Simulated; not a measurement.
Gas-phase electronic energies from the program, PBE0-D4/def2-TZVP geometries. CCSD(T)/CBS is the MP2 limit (def2-TZVPP, def2-QZVPP) plus CCSD(T) − MP2 in def2-TZVPP, frozen cores. Functionals use def2-TZVPP. Each species was taken in one conformer, which may not be the lowest.

`BC1(O)CC1` + `CCN[SiH3]` → `BN([SiH3])CC` + `OC1CC1`  (ligand exchange at a B–C bond)

CCSD(T)/CBS gives -117.9 kJ/mol.

Question: Another level gave -107.5 kJ/mol. Which?
A. ωB97M-V/def2-TZVPP
B. r2SCAN-D4/def2-TZVPP
C. HF/def2-TZVPP
D. ωB97X-V/def2-TZVPP

Answer: B. r2SCAN-D4 -107.5, ωB97X-V -120.1, HF/def2-TZVPP -143.2, ωB97M-V -115.5 kJ/mol.

Largest T1 diagnostic among the species: 0.012.

In def2-TZVPP, CCSD(T) changes the Hartree–Fock value by +22.8 kJ/mol (the triples alone add +5.2 kJ/mol) and MP2 changes it by +27.4 kJ/mol. From PBE to PBE0 (25 % exact exchange), in def2-TZVPP and without D4, ΔE moves by −6.7 kJ/mol.

CCSD(T)/CBS has its own doubt, a few kJ/mol and more with outer-core shells, so smaller differences from it don't rank the levels.

Wall times of runs on species here (10 to 15 atoms): PBE0-D4/def2-TZVPP single point (4 runs), 1.1 to 10 s each; PBE0-D4/def2-TZVP vibrational analysis (3 runs), 50 s to 7.2 min each. They ran on 4 threads of various AMD EPYC, Arm Neoverse and Intel Xeon processors. The hosts were shared with other jobs. The program was a development build.
